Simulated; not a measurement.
Reactions of CH₆BFSi (`BC(F)[SiH3]`).

Calculated with an electronic-structure code (gas phase, PBE0-D4/def2-TZVP geometries, no zero-point term in ΔE). CCSD(T)/CBS adds triple-zeta CCSD(T) − MP2 to the extrapolated MP2 energy (def2 sets, frozen cores). This one scheme is used for every species. DFT in def2-TZVPP. For Br outer-core shells are correlated without core-valence functions, which leaves a few kJ/mol of doubt a bond. Scalar relativity is left out up to krypton. Each species was taken in one conformer, which may not be the lowest. Close contacts that the SMILES don't draw, and that count in the energies: F···B 1.87 Å in `B[SiH2]C(B)F`.

```csv
reaction,PBE-D4 (eV),HF/CBS(def2) (eV),MP2/CBS(def2) (eV)
`BC(F)[SiH3]` + `C[SiH](S)Cl` → `BS[SiH](C)Cl` + `FC[SiH3]`,-0.73,-0.79,-0.82
`BC(F)[SiH3]` → `BC[SiH2]F`,-2.34,-2.75,-2.79
`BC(F)[SiH3]` + CH₃OH → `BC([SiH3])OC` + H–F,-0.20,0.15,-0.28
`BC(F)[SiH3]` + `BCC(F)Br` → `B[SiH2]C(B)F` + `CC(F)Br`,0.02,0.64,0.23
`BC(F)[SiH3]` + `O=COCF` → `BC(F)OC=O` + `FC[SiH3]`,0.42,0.23,0.37
`BC(F)[SiH3]` → `B[SiH2]CF`,0.48,0.33,0.48
`BC(F)[SiH3]` + `C=C=NC` → `BCN=C=C` + `FC[SiH3]`,0.26,0.04,0.17
`BC(F)[SiH3]` + H₂O → `BC(O)[SiH3]` + H–F,-0.02,0.16,-0.07
```

Give the CCSD(T)/CBS values in the same order. (Best estimate.)

The program gave: -0.78, -2.65, -0.21, 0.21, 0.35, 0.43, 0.17, -0.02 eV.

Largest T1 diagnostic: 0.015, for `BC(F)OC=O`.

Wall-clock times of runs on species here (2 to 14 atoms): PBE-D4/def2-TZVPP single point (18 runs), 0.2 to 3.7 s each; PBE0-D4/def2-TZVP vibrational analysis (13 runs), 0.8 s to 3.1 min each. They ran on 2 to 4 threads of various AMD EPYC, Arm Neoverse and Intel Xeon processors (where recorded). Some hosts were shared, so the times are rough. The program was a development build.
